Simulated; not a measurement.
Values are calculated unless marked as measured or tabulated.
Task: Coherent X-ray form factor from a spherical all-electron density. Code: a radial shooting solver on a logarithmic mesh with Libxc functionals. Model: scalar-relativistic Kohn-Sham, PBE, spin-unpolarised, spherical densities, point nucleus.

sin(theta)/lambda (1/angstrom),f0 (electrons)
0.05,94.450
0.1,92.848
0.15,90.326
0.2,87.082
0.25,83.343
0.3,79.339
0.4,71.293
0.5,64.004
0.6,57.832
0.8,48.386
1,41.479
1.25,34.970
1.5,29.904
2,22.129

The species is in the configuration that NIST lists as its ground one. Which atom or ion scatters so?

Result: The dubnium ion Db10+, [Rn] 5f9. Extrapolating in s^2 from the first two rows gives f0(0) = 95.0, near the electron count 95; among species with that count, the fall with angle is slower the higher Z, and the table is that of Z = 105; from so few rows the species is fixed only to a neighbour or two.

The run behind this needed 0.29 s (wall time) on one thread (processor not recorded).
